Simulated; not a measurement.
Th68+, configuration [Ar] 3d4 (the NIST ground configuration).

Calculated with a radial shooting solver on a logarithmic mesh with Libxc functionals: non-relativistic Kohn-Sham, LB94 model potential, spin-polarised, spherical densities, point nucleus; open shells are filled with parallel spins first (spin-orbit coupling, left out, can overturn this in heavy ions); relativity is left out, which matters for an element this heavy.

Energy parts (hartree):
| part | energy |
|---|---|
| kinetic | 19463.5367 |
| electron-nucleus | -40961.0076 |
| Hartree | 2271.7415 |
(The LB94 potential has no energy functional, so no total or exchange-correlation energy is given.)

Orbitals (lengths in bohr, moments of r in powers of bohr; <r^-3> diverges for s and p1/2):
| orbital | occ. | eigenvalue (hartree) | <r^-3> |
|---|---|---|---|
| 1s down | 1 | -3722.454 | - |
| 1s up | 1 | -3722.415 | - |
| 2s up | 1 | -793.3100 | - |
| 2s down | 1 | -793.1519 | - |
| 2p up | 3 | -774.7221 | 26660 |
| 2p down | 3 | -774.7041 | 26680 |
| 3s up | 1 | -315.2022 | - |
| 3s down | 1 | -314.1384 | - |
| 3p up | 3 | -307.2283 | 6734 |
| 3p down | 3 | -306.0806 | 6703 |
| 3d up | 4 | -293.8307 | 1236 |
| 3d down | 0 | -292.7119 | 1240 |
| 4s up | 0 | -168.6527 | - |
| 4s down | 0 | -168.2762 | - |
| 4p up | 0 | -165.1359 | 2611 |
| 4p down | 0 | -164.7524 | 2606 |

The highest occupied level is 3d up at -7995.5 eV. For comparison, the ionisation energy in NIST's Atomic Spectra Database is 8180 eV (theoretical). In exact Kohn-Sham theory the highest level is minus the ionisation energy, but local and semilocal functionals leave it too shallow, through self-interaction and a potential that decays too fast; potentials with the right tail come closer.

Run time: the run behind this took 0.12 s of wall time on one thread (processor not recorded).
